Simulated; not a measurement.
One start relaxed at several levels (unnamed code in def2-TZVP with def2 ECPs; PBE unrestricted, r2SCAN unrestricted, B3LYP (VWN5) unrestricted, PBE0 unrestricted): tellurium hexafluoride, multiplicity 1.

```xyz
7

F     -0.4273    -1.2727    -1.2980
Te     0.0045    -0.0306    -0.0101
F      1.8200    -0.2174    -0.4261
F      0.1224    -1.3362     1.3352
F     -0.1173     1.3465    -1.3172
F      0.4462     1.3225     1.2863
F     -1.8484     0.1880     0.4300
```
Charge 0, spin multiplicity 1.

Bonds are judged by distance (1.2 times the sum of covalent radii, 1.32 for bridging hydrogen, 1.5 where pieces are held stiffly; atoms across a flat four-ring of two O, N, S or halogen bridges, and doubly bridged s-block atoms, are not joined).

```csv
level,first stationary point,lowering from it (kcal/mol),final structure,point group,F–Te bonds (Å),lowest mode (cm⁻¹),"rough cost (core-s, shared machine)"
PBE,minimum,0.0,same bonds,Oh,1.866,181,300
r2SCAN,minimum,0.0,same bonds,Oh,1.838,193,600
B3LYP (VWN5),minimum,0.0,same bonds,Oh,1.846,191,800
PBE0,minimum,0.0,same bonds,Oh,?,?,800
```

### Question
Estimate the withheld PBE0 entries.

### Answer

- PBE0, F–Te bonds (Å): 1.830
- PBE0, lowest mode (cm⁻¹): 196

No other multiplicity that converged ends lower. At the end point <S²> = 0.00. Spin–orbit coupling is left out, which matters for heavy atoms.
